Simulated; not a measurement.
A set of 12 reactions (substitution), with CCSD(T)/CBS values in kJ/mol:

```
                                                                      reaction     ΔE
                             `C=C(C)S[SiH3]` + `C=CS` → `C=CSC` + `C=CS[SiH3]`   17.8
                                                   `NCCO` + NH₃ → `NCCN` + H₂O   -8.9
`C[O][Mo](=[O])(=[O])[F]` + `C=C(N)I` → `C=C(I)NC` + `[O]=[Mo](=[O])([OH])[F]`  -22.1
                                       `FCCC[SiH3]` + H–F → `FCCF` + `C[SiH3]`   44.3
                                           `CC(F)I` + `CNP` → `CN(C)P` + `FCI`   42.2
                             `C=CCB(Cl)Cl` + `CCCCO` → `C=COCCCC` + `CB(Cl)Cl`    4.5
                                  `ClC[SiH2]Cl` + CH₃NH₂ → `CNC[SiH2]Cl` + HCl    9.3
                           `C[CH2][GeH2][CH3]` + `SS` → `CCSS` + `[CH3][GeH3]`   12.3
                           `COC(F)[SeH]` + `NB(N)O` → `COB(N)N` + `OC(F)[SeH]`    2.5
                                        `CC(C)S` + `B[TeH]` → `B[Te]C` + `CCS`   -5.8
                  `C[CH](C)[Mg][Cl]` + `O[SiH]` → `CO[SiH]` + `C[CH2][Mg][Cl]`   39.8
                          `CC(C)S` + `[OH][Cd][OH]` → `CC(C)[O][Cd][OH]` + H₂S   30.1
```

Computed with an electronic-structure code on PBE0-D4/def2-TZVP structures; ΔE is electronic, products minus reactants. CCSD(T)/CBS is the MP2 limit (def2-TZVPP, def2-QZVPP) plus CCSD(T) − MP2 in def2-TZVPP, frozen cores. This one scheme is used for every species. Functionals use def2-TZVPP. B3LYP here is the variant with VWN-RPA as its local correlation; programs differ in this. Elements past krypton have def2 core potentials. For Cd, Ge, I, Mg, Mo, Se, Te outer-core shells are correlated without core-valence functions, which leaves a few kJ/mol of doubt a bond. Scalar relativity is left out up to krypton. Each species was taken in one conformer, which may not be the lowest.

Question: Give the mean, mean absolute and largest difference (level minus CCSD(T)/CBS, kJ/mol) for: PBE-D4, r2SCAN-D4, ωB97X-V, B2PLYP, PBE, r2SCAN, PBE0, B3LYP, HF/def2-TZVPP, MP2/def2-TZVPP, CCSD/def2-TZVPP, HF/def2-QZVPP, HF/CBS(def2), MP2/CBS(def2). (Estimate.)

Answer: The calculation gave: 
```tsv
level	mean	mean absolute	largest
PBE-D4	-4.2	4.9	-12.8
r2SCAN-D4	-3.8	5.7	-16.7
ωB97X-V	-3.0	5.1	-15.9
B2PLYP	-2.7	4.9	-16.8
PBE	-4.3	6.2	-19.4
r2SCAN	-3.8	6.1	-18.8
PBE0	-2.8	4.3	-15.1
B3LYP	-4.3	7.9	-27.6
HF/def2-TZVPP	-2.7	8.7	-32.3
MP2/def2-TZVPP	0.9	2.0	5.4
CCSD/def2-TZVPP	-0.6	3.4	-7.6
HF/def2-QZVPP	-2.8	8.6	-32.1
HF/CBS(def2)	-2.8	8.6	-32.1
MP2/CBS(def2)	1.7	3.5	9.7
```

The largest T1 diagnostic in the set is 0.025, for `[O]=[Mo](=[O])([OH])[F]` (customary mark 0.02).

CCSD(T)/CBS is a level of theory with its own doubt, and the functionals carry their triple-zeta basis error, so these figures describe this set and don't rank the functionals.

Wall times of runs on species here (2 to 19 atoms): PBE-D4/def2-TZVPP single point (47 runs), 0.2 to 11 s each on 2 to 4 threads, plus one NVIDIA H100 GPU for 2 of the runs; wB97X-V/def2-TZVPP single point (47 runs), 0.4 to 28 s each on 2 to 4 threads, plus one NVIDIA H100 GPU for 2 of the runs; MP2/def2-QZVPP single point (36 runs), 1.9 to 69 s each on 2 to 4 threads, plus one NVIDIA H100 GPU for 2 of the runs; PBE0-D4/def2-TZVP vibrational analysis (41 runs), 0.8 s to 5.5 min each on 2 to 4 threads, plus one NVIDIA H100 GPU for one of the runs. They ran on various AMD EPYC, Arm Neoverse and Intel Xeon processors (where recorded). Some hosts and some GPUs were shared, and the program was a development build.
